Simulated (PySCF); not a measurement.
Compound: 2-isopropyliminopropane, C6H13N.
Atom-mapped SMILES: `[CH3:1][C:2]([CH3:3])=[N:4][CH:5]([CH3:6])[CH3:7]` (hydrogens: H8, H9, H10 on C1; H11, H12, H13 on C3; H14 on C5; H15, H16, H17 on C6; H18, H19, H20 on C7)

Level: CAM-B3LYP/def2-SVPD in PySCF, non-relativistic, on one gas-phase PBE0-D3(BJ)/def2-SVP geometry that isn't relaxed in the solvent. The solvent is an IEF-PCM continuum (cavity from Bondi-type radii × 1.2), and excitations are vertical TDDFT with non-equilibrium linear response and a frozen core. Specific hydrogen bonds and non-electrostatic terms are outside this model.

Gas-phase singlets (H = HOMO, L = LUMO):

```
state  E (eV)  λ (nm)      f  leading configurations
   S1   5.168     240  0.003               H→L+1 89%
   S2   6.782     183  0.022                 H→L 89%
   S3   7.515     165  0.376   H-1→L+1 80%, H-1→L 8%
   S4   7.609     163  0.007   H-1→L 85%, H-1→L+1 8%
   S5   7.665     162  0.065    H→L+2 60%, H→L+3 33%
```

Q: Give the list for chloroform (ε = 4.711), n² = 2.09.

A: 
```
state  E (eV)  λ (nm)      f  leading configurations  change by rank (eV)
   S1   5.287     234  0.004      H→L 74%, H→L+1 18%               +0.119
   S2   6.989     177  0.080      H→L+1 69%, H→L 16%               +0.207
   S3   7.456     166  0.470  H-1→L 70%, H-1→L+1 14%               -0.059
   S4   7.741     160  0.001  H-1→L+1 77%, H-1→L 16%               +0.132
   S5   7.850     158  0.084    H→L+2 46%, H→L+3 45%               +0.185
```

Q: The ground-state energy changes by -0.127 eV from gas to chloroform. By how much does the total energy of gas-phase S3 change?

A: E(S3) = E(S0) + excitation energy, so it changes by -0.127 − 0.059 = -0.186 eV: it is lowered more than the ground state, which is what a red shift means. This is the vertical state, with the slow part of the continuum still set for S0.

Q: How do the frontier levels move from gas to chloroform?

A: 
```tsv
orbital	gas (eV)	solvent (eV)	change (eV)	Löwdin shares, gas	Löwdin shares, solvent
LUMO+2	1.92	2.03	+0.11	C7 14 %, C1 12 %, C6 11 %, H20 9 %	C7 15 %, C1 12 %, C6 10 %, H20 8 %
LUMO+1	1.32	1.38	+0.06	C2 30 %, N4 25 %, C3 8 %, C1 6 %	C3 15 %, C2 12 %, C1 11 %, H11 8 %
LUMO	1.21	1.34	+0.13	C3 19 %, C1 11 %, H12 9 %, H13 8 %	C2 26 %, N4 21 %, C3 8 %, C6 7 %
HOMO	-8.26	-8.36	-0.10	N4 57 %, C5 12 %, C2 9 %, C3 6 %	N4 55 %, C5 12 %, C2 10 %, C3 7 %
HOMO-1	-9.16	-9.16	0.00	N4 36 %, C2 23 %, C5 8 %, C6 7 %	N4 36 %, C2 22 %, C5 8 %, C6 7 %
HOMO-2	-10.73	-10.69	+0.04	C5 24 %, C7 17 %, C6 14 %, H14 9 %	C5 24 %, C7 16 %, C6 14 %, H14 9 %
HOMO-3	-11.15	-11.12	+0.03	C7 25 %, C6 23 %, H19 14 %, H16 12 %	C7 24 %, C6 23 %, H19 14 %, H16 12 %
```

The HOMO–LUMO gap goes from 9.47 to 9.70 eV. Rows go by rank; for LUMO and LUMO+1 the atom shares or the degeneracy differ between the runs, so the row needn't follow one orbital.

Time: 52 s of wall time; peak memory 1.3 GiB. Hardware: one thread, Arm Neoverse V1 (aarch64), on a shared host. This is the whole response run at CAM-B3LYP/def2-SVPD in chloroform, SCF included.

Conformer computed: `[CH3:1][C:2]([CH3:3])=[N:4][CH:5]([CH3:6])[CH3:7]`: C2–N4–C5–C6 -109°.
